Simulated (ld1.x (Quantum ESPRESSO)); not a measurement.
The numbers below are computed, except where a source is named.
# Pseudopotentials across the periodic table

Generated with ld1.x 7.5 (TM, RRKJ, ultrasoft, PAW), atompaw 4.2 or ONCVPSP 4.0.1. The cutoff is in Ry: for ld1.x and atompaw files where the sum of valence levels is converged to 10 mRy in a Bessel basis, for ONCV files where the hardest occupied wave has 1 mHa per electron of residual kinetic energy. The error is the largest all-electron minus pseudo excitation energy over each file’s own test configurations (ionisations up to +4, promotions, holes and added fractions of an electron), all of which were solved. The labels leave out finer settings (local radius, basis sizes, second energies), which also bear on the numbers. Spin-polarised tests are not counted. The rows are a selection from randomly drawn settings: files with unsolved tests, undetermined cutoffs or missed reference levels are left out.

A true bound ghost makes a file unfit for plane-wave use even where its test errors are small: the radial tests pick states by their node count and pass the ghost by.

| element | potential | cutoff (Ry) | largest error (meV) | bound ghosts |
| --- | --- | --- | --- | --- |
| P | TM, PBE, scalar-relativistic, rc 1.30/1.80/2.00 (spd), local d, core correction yes, reference 3s1.75 3p3.25 | 30 | +29 | none |
| Zn | PAW, PBEsol, scalar-relativistic, rc 2.05/1.05/1.40 (spd), local smoothed, core correction yes, reference 3p6 3d10 4s1 4p0 | 90 | -194 | s |
| Ta | TM, PBE, fully relativistic, rc 2.36/3.48/3.10 (spd), local smoothed, core correction no, reference 5d3 6s1.5 6p0.5 | 18 | +184 | none |
| Po | PAW, Wu–Cohen, scalar-relativistic, rc 2.05/2.55/2.05 (spd), local smoothed, core correction yes, reference 5d10 6s2 6p4 | 30 | +55 | none |

Task: Fill in the row for Tc: TM, PBE, scalar-relativistic, rc 2.25/4.20/1.80 (spd), local s, core correction yes, reference 4d5.5 5s1.5 5p0.

Result: cutoff 45 Ry, largest error -438 meV, bound ghosts: none.

Task: Fill in the row for P: RRKJ, LDA (PZ), scalar-relativistic, rc 1.50/1.50/1.50 (spd), local s, core correction yes, reference 3s1.5 3p3.5.

Result: cutoff 25 Ry, largest error +175 meV, bound ghosts: none.

Task: Fill in the row for As: PAW, PBE, scalar-relativistic, rc 0.85/1.30/0.75 (spd), local smoothed, core correction yes, reference 3s2 3p6 3d10 4s2 4p3.

Result: cutoff 300 Ry, largest error -43 meV, bound ghosts: none.

Time and hardware: 7 timed runs behind this took 1 to 1.9 s of wall time each (median 1.6 s), on one thread (processor not recorded).
